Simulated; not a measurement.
The numbers below are computed, except where a source is named.
Species: Am2+. Configuration: [Hg] 5f7 6p5 7p1 (not the ground configuration). Code: a radial shooting solver on a logarithmic mesh with Libxc functionals. Model: scalar-relativistic Kohn-Sham, LDA (Slater exchange, Perdew-Wang correlation), spin-polarised, spherical densities, finite nucleus; open shells are filled with parallel spins first (spin-orbit coupling, left out, can overturn this in heavy ions); Fermi nuclear charge, rms radius 5.9048 fm.

Unscreened Slater integrals over Kohn-Sham orbitals (hartree). They are taken over the spin-up orbitals.

F0(7p,7p): 0.21744
F2(7p,7p): 0.12113
F0(7p,5f): 0.27735
F2(7p,5f): 0.055498
G2(7p,5f): 0.015102
G4(7p,5f): 0.013690
F0(7p,6p): 0.26980
F2(7p,6p): 0.072865
G0(7p,6p): 0.013194
G2(7p,6p): 0.018600
F0(7p,6s): 0.27560
G1(7p,6s): 0.024239
F0(5f,5f): 0.71914
F2(5f,5f): 0.35447
F4(5f,5f): 0.22999
F6(5f,5f): 0.16826
F0(5f,6p): 0.59235
F2(5f,6p): 0.26883
G2(5f,6p): 0.18558
G4(5f,6p): 0.13586
F0(5f,6s): 0.67735
G3(5f,6s): 0.22047
F0(6p,6p): 0.53265
F2(6p,6p): 0.29182
F0(6p,6s): 0.58154
G1(6p,6s): 0.36105
F0(6s,6s): 0.65438

Derived for the open shells (J is the average intra-shell exchange parameter used in DFT+U). 5f: F4/F2 = 0.649, F6/F2 = 0.475, J = (286 F2 + 195 F4 + 250 F6)/6435 = 0.02926 hartree. 6p: J = F2/5 = 0.05836 hartree. 7p: J = F2/5 = 0.02423 hartree.

Cost: the calculation behind this needed 0.47 s of wall time on one thread of Arm Neoverse N1. The host was shared with other jobs.
